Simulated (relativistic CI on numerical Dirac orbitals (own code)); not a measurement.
Es65+: computed level list

Computed by Dirac-Coulomb-Breit CI, KLI orbitals optimised for each configuration, QED by a radiative potential, unscaled Slater integrals (own radial code, finite nucleus).

Configuration list (outside the closed core [Ar] 3d10): 4s2 4p4, 4s2 4p3 4d, 4s 4p5, 4p6, 4s2 4p3 4f, 4s 4p4 4d, 4s 4p4 4f, 4s2 4p2 4d 4f, 4s 4p3 4d2, 4p5 4d, 4p5 4f, 4s 4p3 4f2, 4p4 4d 4f, 4s2 4p3 5s, 4s2 4p2 4f 5s, 4s2 4p3 5p, 4s 4p3 4d 5s, 4p5 5s, 4s2 4p3 5d, 4s 4p4 5s, 4s2 4p3 5f, 4s2 4p3 5g, 4s 4p4 5p, 4p4 4f 5s, 4s 4p4 5d, 4s2 4p3 6s, 4s 4p4 5f, 4s2 4p2 4d2, 4s2 4p 4d3, 4s2 4p 4d2 4f, 4s 4p2 4d3, 4s 4p2 4d2 4f, 4s2 4p 4d2 5s, 4s2 4p2 4f2, 4s2 4p 4d 4f2, 4s2 4p 4f3, 4s 4p2 4d 4f2, 4s 4p2 4f3, 4s2 4p 4f2 5s, 4s2 4p2 5s2, 4s2 4p 4d 5s2, 4s2 4p 4f 5s2, 4s 4p2 4d 5s2, 4s 4p2 4f 5s2. Double excitations out of closed p, d and f shells are left out; levels of such configurations are missing from the list, as are those of other unlisted configurations, and high levels can miss mixing partners. These lack a partner that the ground configuration has and come out too high: 4s2 4p3 5p, 4s2 4p3 5d, 4s 4p4 5s, 4s2 4p3 5f, 4s2 4p3 5g.

The lowest level is 4s2 4p4 3P_2, with 67 % of that term; Hund's rules for 4s2 4p4 give 3P with J = 2, in agreement.

```
No.    Configuration  Term  J   E (eV)   %  Landé g      jj configuration (%)
  1          4s2 4p4    3P  2    0.000  67    1.328             4p3/2^2 (100)
  2          4s2 4p4    1S  0   13.737  65                       4p3/2^2 (99)
  3      4p3(2P°) 4d   3D°  2  245.854  32    1.045          4p3/2 4d3/2 (99)
  4      4p3(2P°) 4d   3P°  0  250.556  64                  4p3/2 4d3/2 (100)
  5      4p3(2P°) 4d   3D°  1  251.982  35    1.089          4p3/2 4d3/2 (99)
  6      4p3(2P°) 4d   3F°  3  252.291  27    1.075          4p3/2 4d3/2 (99)
  7      4p3(2P°) 4d   3F°  4  339.004  51    1.246         4p3/2 4d5/2 (100)
  8      4p3(2D°) 4d   3D°  2  346.308  34    1.224          4p3/2 4d5/2 (99)
  9      4p3(2P°) 4d   3D°  3  361.938  45    1.212          4p3/2 4d5/2 (98)
 10      4p3(4S°) 4d   3D°  1  368.074  33    1.062          4p3/2 4d5/2 (99)
 11          4s2 4p4    3P  1  457.317  99    1.491        4p1/2 4p3/2^3 (99)
 12          4s2 4p4    1D  2  463.626  67    1.150        4p1/2 4p3/2^3 (99)
 13  4p2(1S) 4d2(3F)    3F  2  499.046  40    0.770      4p1/2^2 4d3/2^2 (99)
 14  4p2(3P) 4d2(1S)    3P  0  514.134  59               4p1/2^2 4d3/2^2 (99)
 15  4p2(1S) 4d2(3F)    3F  3  597.340  31    1.069  4p1/2^2 4d3/2 4d5/2 (92)
 16  4p2(1S) 4d2(1G)    1G  4  600.634  21    1.037  4p1/2^2 4d3/2 4d5/2 (79)
 17  4p2(1S) 4d2(3P)    3P  2  603.913  21    1.140  4p1/2^2 4d3/2 4d5/2 (93)
 18  4p2(1S) 4d2(3P)    3P  1  608.246  38    1.502  4p1/2^2 4d3/2 4d5/2 (99)
 19      4p3(2P°) 4f    3F  3  624.873  30    0.981          4p3/2 4f5/2 (91)
 20      4p3(2P°) 4f    3F  2  629.967  38    0.921          4p3/2 4f5/2 (94)
 21      4p3(2P°) 4f    3D  1  632.599  59    0.480          4p3/2 4f5/2 (99)
 22           4s 4p5   3P°  2  634.148  93    1.481           4s 4p3/2^3 (93)
 23      4p3(2P°) 4f    3G  4  637.934  25    1.085          4p3/2 4f5/2 (70)
 24           4s 4p5   1P°  1  653.544  53    1.174           4s 4p3/2^3 (85)
 25      4p3(2P°) 4f    3G  5  657.172  52    1.195          4p3/2 4f7/2 (99)
 26      4p3(4S°) 4f    3F  3  657.414  33    1.149          4p3/2 4f7/2 (98)
 27      4p3(2P°) 4f    3F  4  658.619  40    1.145          4p3/2 4f7/2 (78)
 28      4p3(2P°) 4f    1D  2  668.883  27    1.052          4p3/2 4f7/2 (94)
 29      4p3(2D°) 4d   3F°  2  695.908  44    1.029  4p1/2 4p3/2^2 4d3/2 (99)
 30      4p3(4S°) 4d   5D°  1  696.315  43    1.012  4p1/2 4p3/2^2 4d3/2 (97)
```

Energies count from the lowest computed level; ° marks odd parity. Percentages are summed over parent terms; the parents shown are those of the largest component, closed shells are left out there. Filled j subshells are mostly left out of the jj labels.

The mean weight of the leading LS term, summed over parents, in these 30 levels is 46 %, and that of the leading jj configuration (from the same eigenvectors) 95 %, so jj coupling describes them better and the LS labels are nominal.

At this charge energies of transitions that change n are usually good to better than 1 %, and those within a shell (Δn = 0) to a few per cent.

LS names give the leading component of a level, which can be under half, so a name can repeat, a term be missing and a line seem to break the LS rules.

The calculation behind this took 29 s of wall time on one thread of Arm Neoverse V1. The host was shared with other jobs, which can slow a run.
